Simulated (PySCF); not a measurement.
# Telling isomers of C6H10O apart by NMR

Level of theory: structure optimised with GFN2-xTB, shielding tensors at PBE0/pcSseg-1 (GIAO), in PySCF 2.14.0 with density-fitted response routines (single conformer, isolated molecule, no relativistic terms, fast rotation and ring inversion assumed for equivalent nuclei).

Shifts are taken against calculated references (same method and geometry level): 1H (σ = 31.72 ppm), 13C (σ = 186.93 ppm) against TMS. Where no couplings were computed, multiplicities follow the n + 1 count of equivalent neighbours, and m marks all less simple cases (inequivalent or close neighbours, rings, F or P nearby). Shifts are as computed. Against solution values, carbons near 30 ppm lie about +3 ppm off and those near 130 ppm about +5 ppm (rms about the fit 2.1 ppm; single classes can miss by 10 ppm). Of 1328 compounds with measured shifts, 309 miss one by over three times the rms of a fit or turn the order of signals round; such compounds aren't used in these exercises. Signals without a measured value on file couldn't be tested in this way; 1H shifts scatter by 0.2 ppm about their fit, and single ones miss by 0.5 ppm. OH and NH positions are gas-phase values without hydrogen bonding to other molecules.

(1) Tabulate the signals of `C=C[C@@H](C)C(C)=O`, `C=C(C)C(=C)CO` and their relative energies.

(2) What is the quickest way to tell C=C[C@@H](C)C(C)=O from C=C(C)C(=C)CO?

Answers

(1) 
```json
{"SMILES": "C=C[C@@H](C)C(C)=O", "carbon types": "1×C 2×CH 1×CH2 2×CH3", "δC": "212.1, 150.2, 124.1, 58.2, 29.6, 17.2", "δH": "5.81 (m, 1H), 5.61 (m, 1H), 5.41 (m, 1H), 3.13 (m, 1H), 2.22 (s, 3H), 1.20 (d, 3H)", "E rel. (kcal/mol)": "0.0"}
{"SMILES": "C=C(C)C(=C)CO", "carbon types": "2×C 3×CH2 1×CH3", "δC": "156.1, 146.3, 126.7, 120.0, 72.7, 23.8", "δH": "6.23 (br s, 1H), 5.68 (br s, 1H), 5.38 (m, 1H), 5.24 (m, 1H), 4.65 (s, 2H), 1.99 (s, 3H), 0.27 (br s, 1H)", "E rel. (kcal/mol)": "16.9"}
```

Energies are electronic energies at PBE0/pcSseg-1 on these geometries, without zero-point or thermal terms, each for the one conformer computed, which needn't be the lowest.

(2) Both give the same number of carbon signals, but DEPT or the intensities differ. The first has an alkene CH at 150.2 ppm, the second a fully substituted alkene carbon (C) at 146.3 ppm. Their most deshielded carbons lie at 212.1 and 156.1 ppm. In the proton spectra the most deshielded non-exchanging signals are 5.81 (m, 1H) and 6.23 (br s, 1H).

Of two timed runs behind this (PBE0/pcSseg-1 NMR shielding; inputs of 17 atoms), the shorter took 18 s of wall time and the longer 21 s, on one thread of Arm Neoverse V1 or Arm Neoverse V2. The hosts were shared with other jobs.
